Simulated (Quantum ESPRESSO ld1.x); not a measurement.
All-electron atom: U XXXI in [Kr] 4d10 4f14 5s2 (the NIST ground configuration). Method: scalar-relativistic Kohn-Sham, PW91, spin-unpolarised, spherical densities, point nucleus; computed with ld1.x of Quantum ESPRESSO 7.5.

Unscreened Slater integrals over Kohn-Sham orbitals (hartree). Empty in this configuration: 5p.

\begin{tabular}{lr}
integral & value \\ \hline
F0(5s,5s) & 1.4626 \\
F0(5s,4f) & 1.7500 \\
G3(5s,4f) & 0.20673 \\
F0(5s,4d) & 1.7414 \\
G2(5s,4d) & 0.21011 \\
F0(5s,4p) & 1.7515 \\
G1(5s,4p) & 0.17279 \\
F0(5s,5p) & 1.4020 \\
G1(5s,5p) & 0.93555 \\
F0(4f,4f) & 2.6585 \\
F2(4f,4f) & 1.3854 \\
F4(4f,4f) & 0.89809 \\
F6(4f,4f) & 0.65508 \\
F0(4f,4d) & 2.5881 \\
F2(4f,4d) & 1.2922 \\
F4(4f,4d) & 0.83904 \\
G1(4f,4d) & 1.3994 \\
G3(4f,4d) & 0.93829 \\
G5(4f,4d) & 0.68118 \\
F0(4f,4p) & 2.6257 \\
F2(4f,4p) & 1.3306 \\
G2(4f,4p) & 1.1071 \\
G4(4f,4p) & 0.79569 \\
F0(4f,5p) & 1.6446 \\
F2(4f,5p) & 0.55208 \\
G2(4f,5p) & 0.17008 \\
G4(4f,5p) & 0.16006 \\
F0(4d,4d) & 2.5590 \\
F2(4d,4d) & 1.3068 \\
F4(4d,4d) & 0.88398 \\
F0(4d,4p) & 2.5919 \\
F2(4d,4p) & 1.3324 \\
G1(4d,4p) & 1.6764 \\
G3(4d,4p) & 1.0635 \\
F0(4d,5p) & 1.6372 \\
F2(4d,5p) & 0.56494 \\
G1(4d,5p) & 0.16057 \\
G3(4d,5p) & 0.16456 \\
F0(4p,4p) & 2.6315 \\
F2(4p,4p) & 1.3741 \\
F0(4p,5p) & 1.6462 \\
F2(4p,5p) & 0.55416 \\
G0(4p,5p) & 0.11971 \\
G2(4p,5p) & 0.15649 \\
F0(5p,5p) & 1.3512 \\
F2(5p,5p) & 0.72693 \\
\end{tabular}

Timing: the run behind this took 0.81 s (wall time) on one thread (processor not recorded).
